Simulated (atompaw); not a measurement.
**Logarithmic derivatives: U, PAW (atompaw)**

atompaw 4.2.0.5 input, output lines left out:

```
U 92
LDA-PW scalarrelativistic loggrid 2001 logderivrange -9 5 351
7 7 6 5 0 0
7 0 1.5
7 1 0
6 2 1.5
5 3 3
0 0 0
c
c
c
c
c
v
v
c
c
c
c
v
v
c
c
v
v
c
v
3
3.16 2.84 3.06 2.06
n
n
n
y
4.1
n
custom polynom vanderbiltortho gaussian
4 0.5 ultrasoft
1.80
2.16
2.06
3.16
1.80
1.64
1.26
1.26
```

The phase is arctan(r·u′/u) with u = r·R(r), unwrapped; energies in Ry, scanned from -9 to 5 Ry. A pole is an energy at which the radial function vanishes at the test radius. The pseudo phase is shifted by a multiple of π to meet the all-electron one at the reference energy, and phase errors are pseudo minus all-electron; the curves can meet again beyond the range given. Levels narrower than the energy grid can be missing from the lists of poles.

| channel | radius (bohr) | reference energy (Ry) | poles, all-electron | poles, pseudo | unbroken range about the reference energy with phases within 0.05 rad | phase error 1 Ry above the reference energy (rad) |
| --- | --- | --- | --- | --- | --- | --- |
| s | 3.18 | -0.31 | -3.46, 1.95 | -3.46, 1.76, 5.00 | below 2.4 | -0.008 |
| p | 3.18 | -0.09 | -1.52, 3.55 | -1.52, 3.69 | the whole range | +0.007 |
| d | 3.18 | -0.16 | -7.26, 0.69 | -7.26, 0.68 | below 2.2 | -0.005 |
| f | 3.18 | -0.23 | -0.13, 3.49 | -0.13, 3.49 | below 1.3 | -0.012 |

Phases in the f channel:

| E (Ry) | all-electron | pseudo |
| --- | --- | --- |
| -9.00 | 1.468 | 1.468 |
| -8.76 | 1.467 | 1.467 |
| -8.52 | 1.465 | 1.465 |
| -8.28 | 1.464 | 1.464 |
| -8.04 | 1.462 | 1.462 |
| -7.80 | 1.461 | 1.461 |
| -7.56 | 1.459 | 1.459 |
| -7.32 | 1.458 | 1.457 |
| -7.08 | 1.456 | 1.456 |
| -6.84 | 1.454 | 1.454 |
| -6.60 | 1.452 | 1.452 |
| -6.36 | 1.450 | 1.450 |
| -6.12 | 1.448 | 1.447 |
| -5.88 | 1.445 | 1.445 |
| -5.64 | 1.443 | 1.443 |
| -5.40 | 1.440 | 1.440 |
| -5.16 | 1.437 | 1.437 |
| -4.92 | 1.434 | 1.434 |
| -4.68 | 1.431 | 1.431 |
| -4.44 | 1.428 | 1.427 |
| -4.20 | 1.424 | 1.424 |
| -3.96 | 1.420 | 1.420 |
| -3.72 | 1.416 | 1.415 |
| -3.48 | 1.411 | 1.411 |
| -3.24 | 1.406 | 1.405 |
| -3.00 | 1.400 | 1.399 |
| -2.76 | 1.393 | 1.393 |
| -2.52 | 1.386 | 1.385 |
| -2.28 | 1.378 | 1.377 |
| -2.04 | 1.368 | 1.367 |
| -1.80 | 1.357 | 1.356 |
| -1.56 | 1.343 | 1.342 |
| -1.32 | 1.325 | 1.324 |
| -1.08 | 1.302 | 1.300 |
| -0.84 | 1.266 | 1.264 |
| -0.60 | 1.195 | 1.192 |
| -0.36 | 0.845 | 0.840 |
| -0.12 | -1.599 | -1.600 |
| 0.12 | -1.791 | -1.795 |
| 0.36 | -1.877 | -1.883 |
| 0.60 | -1.963 | -1.971 |
| 0.84 | -2.080 | -2.094 |
| 1.08 | -2.279 | -2.305 |
| 1.32 | -2.675 | -2.730 |
| 1.56 | -3.382 | -3.451 |
| 1.80 | -3.986 | -4.021 |
| 2.04 | -4.287 | -4.303 |
| 2.28 | -4.443 | -4.451 |
| 2.52 | -4.535 | -4.540 |
| 2.76 | -4.598 | -4.601 |
| 3.00 | -4.644 | -4.645 |
| 3.24 | -4.680 | -4.681 |
| 3.48 | -4.711 | -4.712 |
| 3.72 | -4.739 | -4.739 |
| 3.96 | -4.765 | -4.765 |
| 4.20 | -4.792 | -4.792 |
| 4.44 | -4.821 | -4.821 |
| 4.68 | -4.854 | -4.854 |
| 4.92 | -4.895 | -4.896 |

The atompaw run behind this needed 25 s of wall time on one thread of Intel Xeon Platinum 8259CL. Launch command: `atompaw < U.input > U.log`. The host was shared with other jobs, which can slow a run.
